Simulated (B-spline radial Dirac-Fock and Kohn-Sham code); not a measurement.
**Form factor and incoherent scattering function of Rn³²⁺**

System: radon as Rn³²⁺ in the configuration [Kr] 4d10 4f8.

These are calculated numbers from a radial atomic solver; the model is Dirac-Fock orbitals of the configuration average with a finite nucleus. f₀ is the Fourier transform of the spherical electron density, S the Waller-Hartree incoherent function, and s = sin θ/λ.

```
s (Å⁻¹)      f₀       S
      0  54.000   0.000
   0.05  53.917   0.061
   0.07  53.838   0.119
   0.08  53.788   0.155
    0.1  53.670   0.242
   0.13  53.443   0.407
   0.16  53.160   0.613
    0.2  52.696   0.949
   0.25  51.984   1.462
   0.31  50.947   2.200
   0.39  49.289   3.363
   0.49  46.848   5.037
   0.61  43.533   7.247
   0.77  38.795  10.308
   0.96  33.247  13.829
    1.2  27.126  17.861
    1.5  21.484  22.247
   1.88  17.182  26.997
   2.35  14.248  31.802
   2.93  11.623  36.211
   3.67   8.704  40.083
   4.59   6.286  43.378
   5.75   4.884  46.236
```

f₀ starts at the number of electrons, 54, and has fallen to half at s ≈ 1.21 Å⁻¹. The sum of ⟨r²⟩ over the electrons is 4.504 bohr².
